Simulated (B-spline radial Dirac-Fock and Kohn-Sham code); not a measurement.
## Compton profile of Ac⁸⁺

System: actinium as Ac⁸⁺, [Xe] 4f14 5d10 6s2 6p1.

Input file task.json (cfg lists n, l and occupation; rrms is the nuclear radius in fm):

```json
{"items": [{
  "Z": 89,
  "q": 8,
  "cfg": [[1, 0, 2], [2, 0, 2], [2, 1, 6], [3, 0, 2], [3, 1, 6], [3, 2, 10], [4, 0, 2], [4, 1, 6], [4, 2, 10], [4, 3, 14], [5, 0, 2], [5, 1, 6], [5, 2, 10], [6, 0, 2], [6, 1, 1]],
  "A": 227,
  "rrms": 5.6697,
  "do": ["scatter"],
  "s": [0.0, 0.09, 0.11, 0.13, 0.15, 0.18, 0.21, 0.24, 0.29, 0.34, 0.4, 0.48, 0.56, 0.67, 0.79, 0.93, 1.1, 1.3, 1.53, 1.81, 2.14, 2.53, 2.99],
  "pz": [0, 0.1, 0.13, 0.18, 0.24, 0.32, 0.42, 0.56, 0.75, 0.99, 1.3, 1.8, 2.4, 3.1, 4.2, 5.6, 7.4, 9.9, 13.0, 18.0, 23.0],
  "hv_scatter": [1000, 5000, 8047.8, 10000, 17479.3, 50000, 200000, 500000]
}]}
```

Command: `python xray_run.py task.json out`

Calculated with a radial atomic solver, using the impulse approximation on configuration-average Dirac-Fock orbitals. pz is in atomic units of momentum; subshell profiles are per electron, for a selection of subshells; open shells are spread over both j values by their weights.

| pz | J total | J 3s1/2 | J 3d3/2 | J 6p1/2 | J 6p3/2 |
| --- | --- | --- | --- | --- | --- |
| 0 | 7.437 | 0.0613 | 0.0254 | 0.356 | 0.383 |
| 0.1 | 7.420 | 0.0613 | 0.0254 | 0.356 | 0.383 |
| 0.13 | 7.408 | 0.0613 | 0.0254 | 0.356 | 0.383 |
| 0.18 | 7.381 | 0.0613 | 0.0254 | 0.356 | 0.382 |
| 0.24 | 7.338 | 0.0612 | 0.0254 | 0.355 | 0.382 |
| 0.32 | 7.265 | 0.0612 | 0.0254 | 0.353 | 0.379 |
| 0.42 | 7.150 | 0.0611 | 0.0254 | 0.349 | 0.373 |
| 0.56 | 6.957 | 0.0609 | 0.0254 | 0.336 | 0.354 |
| 0.75 | 6.661 | 0.0607 | 0.0254 | 0.302 | 0.310 |
| 0.99 | 6.288 | 0.0602 | 0.0254 | 0.238 | 0.231 |
| 1.3 | 5.865 | 0.0594 | 0.0254 | 0.144 | 0.126 |
| 1.8 | 5.273 | 0.0578 | 0.0254 | 0.0485 | 0.0408 |
| 2.4 | 4.501 | 0.0551 | 0.0254 | 0.0269 | 0.0304 |
| 3.1 | 3.616 | 0.0514 | 0.0254 | 0.0240 | 0.0226 |
| 4.2 | 2.745 | 0.0444 | 0.0254 | 0.00850 | 0.00584 |
| 5.6 | 2.196 | 0.0348 | 0.0253 | 0.00261 | 0.00284 |
| 7.4 | 1.636 | 0.0232 | 0.0249 | 0.00224 | 0.00200 |
| 9.9 | 1.052 | 0.0119 | 0.0234 | 0.000737 | 0.000482 |
| 13 | 0.6586 | 0.00589 | 0.0200 | 0.000247 | 0.000277 |
| 18 | 0.3601 | 0.00471 | 0.0129 | 0.000188 | 0.000152 |
| 23 | 0.2155 | 0.00409 | 0.00715 | 6.61e-05 | 4.03e-05 |

J(0) = 7.437. The 6s1/2 subshell gives the largest part, 14 %.

Mean momentum ⟨p⟩ by subshell (a.u.): 1s1/2 105, 2s1/2 37.2, 2p1/2 48.4, 2p3/2 39.7, 3s1/2 18.5, 3p1/2 22.1, 3p3/2 19.5, 3d3/2 23.4, 3d5/2 22.6, 4s1/2 9.85, 4p1/2 11.1, 4p3/2 10.0, 4d3/2 11.2, 4d5/2 10.9, 4f5/2 11.8, 4f7/2 11.6, 5s1/2 4.77, 5p1/2 5.11, 5p3/2 4.63, 5d3/2 4.70, 5d5/2 4.55, 6s1/2 2.31, 6p1/2 2.40, 6p3/2 2.22.
